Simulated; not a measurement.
Reactions of C$_{2}$H$_{8}$GeOSe (`C[O][GeH]([CH3])[SeH]`).

Calculated with an electronic-structure code (gas phase, PBE0-D4/def2-TZVP geometries, no zero-point term in ΔE). CCSD(T)/CBS is the MP2 limit (def2-TZVPP, def2-QZVPP) plus CCSD(T) − MP2 in def2-TZVPP, frozen cores. This one scheme is used for every species. Functionals use def2-TZVPP. Triplets are unrestricted, without spin–orbit coupling. Elements past krypton have def2 core potentials. For Ga, Ge, Se, Sn outer-core shells are correlated without core-valence functions, which leaves a few kJ/mol of doubt a bond. Scalar relativity is left out up to krypton. Each species was taken in one conformer, which may not be the lowest.

```tsv
reaction	CCSD(T)/CBS(def2) (eV)
`C[O][GeH]([CH3])[SeH]` + `[F][GaH][SiH3]` → `[F][GaH][SeH]` + `C[O][GeH]([CH3])[SiH3]`	?
`C[O][GeH]([CH3])[SeH]` + `O[Si@@H](Cl)[Si@@H](O)Cl` → `CO[Si@H](Cl)[Si@H](O)Cl` + `[CH3][GeH]([OH])[SeH]`	-0.06
`C[O][GeH]([CH3])[SeH]` → `[CH2]` (triplet) + `C[O][GeH2][SeH]`	4.94
`C[O][GeH]([CH3])[SeH]` + `N[SiH2]N` → `[CH3][GeH2][SeH]` + `CO[SiH](N)N`	-0.83
`C[O][GeH]([CH3])[SeH]` + `C#CCO` → `C[O][GeH2][SeH]` + `C#CCOC`	?
`C[O][GeH]([CH3])[SeH]` + H₂ → `C[O][GeH2][CH3]` + H₂Se	0.55
`C[O][GeH]([CH3])[SeH]` + `[OH][SnH3]` → `C[O][SnH3]` + `C[O][GeH2][SeH]`	1.03
`C[O][GeH]([CH3])[SeH]` + `[SiH3]Cl` → `C[O][GeH2][CH3]` + `Cl[SiH2][SeH]`	?
`C[O][GeH]([CH3])[SeH]` + `CC[SiH3]` → `CC[SiH2][SeH]` + `C[O][GeH2][CH3]`	0.03
`C[O][GeH]([CH3])[SeH]` + `NC([SiH3])=S` → `NC(=S)[SeH]` + `C[O][GeH]([CH3])[SiH3]`	0.88
```

(1) Fill in the missing values. (Best estimate.)

Largest T1 diagnostic: 0.018, for `NC([SiH3])=S`.

Results:

(1) The program gave: `C[O][GeH]([CH3])[SeH]` + `[F][GaH][SiH3]` → `[F][GaH][SeH]` + `C[O][GeH]([CH3])[SiH3]`: -0.33 eV; `C[O][GeH]([CH3])[SeH]` + `C#CCO` → `C[O][GeH2][SeH]` + `C#CCOC`: +0.90 eV; `C[O][GeH]([CH3])[SeH]` + `[SiH3]Cl` → `C[O][GeH2][CH3]` + `Cl[SiH2][SeH]`: +0.11 eV.

Wall times of runs on species here (2 to 15 atoms): PBE0-D4/def2-TZVPP single point (25 runs), 0.05 to 15 s each on 2 to 4 threads, plus one NVIDIA H100 GPU for 4 of the runs; PBE0-D4/def2-TZVP vibrational analysis (18 runs), 0.15 s to 4.6 min each on 2 to 4 threads, plus one NVIDIA H100 GPU for one of the runs. They ran on various AMD EPYC, Arm Neoverse and Intel Xeon processors (where recorded). Some hosts and some GPUs were shared with other jobs. The program was a development build.
